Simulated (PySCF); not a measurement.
SMILES NC(=O)C=C1COC1, C5H7NO2

Molfile (atoms numbered from 1):
```
C5H7NO2
     RDKit          3D

 15 15  0  0  0  0  0  0  0  0999 V2000
    2.8893    0.1013   -0.0781 N   0  0  0  0  0  0  0  0  0  0  0  0
    1.6337   -0.4161   -0.0993 C   0  0  0  0  0  0  0  0  0  0  0  0
    1.4310   -1.6067   -0.2290 O   0  0  0  0  0  0  0  0  0  0  0  0
    0.5591    0.5879    0.0468 C   0  0  0  0  0  0  0  0  0  0  0  0
   -0.7145    0.2180    0.0450 C   0  0  0  0  0  0  0  0  0  0  0  0
   -1.4446   -1.0783   -0.0788 C   0  0  0  0  0  0  0  0  0  0  0  0
   -2.7002   -0.3919    0.0354 O   0  0  0  0  0  0  0  0  0  0  0  0
   -2.0523    0.8771    0.1599 C   0  0  0  0  0  0  0  0  0  0  0  0
    3.0690    1.0824    0.0301 H   0  0  0  0  0  0  0  0  0  0  0  0
    3.6697   -0.5262   -0.1717 H   0  0  0  0  0  0  0  0  0  0  0  0
    0.8359    1.6264    0.1550 H   0  0  0  0  0  0  0  0  0  0  0  0
   -1.3268   -1.5940   -1.0349 H   0  0  0  0  0  0  0  0  0  0  0  0
   -1.2753   -1.7917    0.7313 H   0  0  0  0  0  0  0  0  0  0  0  0
   -2.3159    1.5607   -0.6540 H   0  0  0  0  0  0  0  0  0  0  0  0
   -2.2625    1.3589    1.1205 H   0  0  0  0  0  0  0  0  0  0  0  0
  1  2  1  0
  2  3  2  0
  2  4  1  0
  4  5  2  3
  5  6  1  0
  6  7  1  0
  7  8  1  0
  8  5  1  0
  1  9  1  0
  1 10  1  0
  4 11  1  0
  6 12  1  0
  6 13  1  0
  8 14  1  0
  8 15  1  0
M  END
```

Theory: PySCF 2.14.0, quadratic response CAM-B3LYP/def2-SVPD first hyperpolarisability, Taylor convention, gas phase. Geometry: GFN2-xTB.

(1) Give the tensor of the second harmonic β(−2ω;ω,ω) at 1340 nm in the axes of these coordinates.

Results:

(1) In au, Taylor convention; rows are the first index (the induced dipole):
|  | xx | yy | zz | xy | xz | yz |
| --- | --- | --- | --- | --- | --- | --- |
| x | -114.1 | -38.7 | -8.8 | +101.2 | +14.4 | -7.2 |
| y | +100.2 | -65.4 | -18.0 | -37.1 | -6.9 | -2.2 |
| z | +14.3 | -2.1 | -5.7 | -7.0 | -9.0 | -18.4 |

Norm of βᵢ = ⅓ Σⱼ (βᵢⱼⱼ + βⱼᵢⱼ + βⱼⱼᵢ): 161.7 au, hyper-Rayleigh value 84.7 au.

The PySCF run behind this (15 atoms in its input) took 46 s of wall time on one thread of Arm Neoverse V1, with a peak memory of 0.94 GiB. The host was shared with other jobs, which can slow a run.
